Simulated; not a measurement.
Polarisabilities and homonuclear dispersion coefficients (atomic units). Calculated with a radial shooting solver on a logarithmic mesh with Libxc functionals: non-relativistic Kohn-Sham, LB94 model potential, spin-polarised, spherical densities, point nucleus; open shells are filled with parallel spins first. Response by self-consistent Sternheimer equations with the Hartree and adiabatic LDA kernel. For heavy and open-shell atoms this level of theory can miss by tens of per cent. "Uncoupled" leaves out the induced potential. Quadrupole and octupole values are given only where no p, d or f shell is open. The Sternheimer factor gamma scales a distant field gradient at the nucleus by 1 - gamma.

species,configuration,alpha1 (bohr^3),"alpha1, uncoupled",alpha2 (bohr^5),alpha3 (bohr^7),C6,C8,Sternheimer gamma,recommended alpha1
As3+,[Ar] 3d10 4s2,6.387,10.98,13.36,51.85,19.22,254.8,-5.23,-
F,[He] 2s2 2p5,3.541,4.171,-,-,9.252,-,-,3.74 +/- 0.08
H,1s1,5.200,5.095,19.78,180.8,7.973,172.6,0.374,4.50711 +/- 3e-05
Zn,[Ar] 3d10 4s2,29.96,52.89,208.3,2647,193.6,7679,-8.65,38.67 +/- 0.3
Ti,[Ar] 3d2 4s2,82.87,152.5,-,-,856.6,-,-,87 +/- 10
In+,[Kr] 4d10 5s2,22.38,43.60,112.2,1045,146.0,4288,-17.9,-

Recommended values: Schwerdtfeger and Nagle, table of static dipole polarisabilities (2023 update), measured or computed.

Beside tabulated values, note that relativity, absent from the non-relativistic runs, is large for the heavy elements.

Cost: 6 timed runs behind this needed 0.05 to 0.98 s of wall time each (median 0.56 s), on one thread (processor not recorded).
